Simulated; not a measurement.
**Which isomer of H8NSSi2+ gives these data?**

These gas-phase data were calculated for one isomer of H8NSSi2+ at B3LYP-D3(BJ)/def2-SVP (harmonic, unscaled wavenumbers; equilibrium rotational constants with average atomic masses):

| Quantity | Value |
| --- | --- |
| rotational constants | 5.183, 1.756, 1.566 GHz |
| all wavenumbers above 1500 cm⁻¹ | 3490, 3485, 3391, 2320, 2305, 2284, 2278, 2225, 1612, 1603 |

Candidates:

(1) `[SiH3][NH2+][SiH2]S`, a singlet
(2) `[NH3+][SiH2]S[SiH3]`, a singlet

Q: Which candidate do the data belong to?

A: Candidate (2). No mode falls between 2500 and 2800 cm⁻¹, where the S–H stretch of (1) would stand.

The same quantities for all candidates:

```
     rotational constants (GHz)                                 wavenumbers above 1500 cm⁻¹  E above the lowest, B3LYP-D3(BJ)/def2-SVP (kcal/mol)
(1)         4.739, 1.875, 1.445        3464, 3405, 2658, 2333, 2325, 2318, 2292, 2289, 1567                                                   5.3
(2)         5.183, 1.756, 1.566  3490, 3485, 3391, 2320, 2305, 2284, 2278, 2225, 1612, 1603                                                   0.0
```

Each candidate is one conformer. Programs: an electronic-structure code.

Cost: 5 timed runs behind this (inputs of 12 atoms) took 15 s to 1.8 min of wall time each (median 70 s), on 2 threads of Arm Neoverse V2. Launch command: `dft run input.yaml --threads 2 --pin off --max-ram 4350MiB --events-out events.jsonl --progress --plain --runs-dir runs`. The hosts were shared with other jobs. The program was a development build.
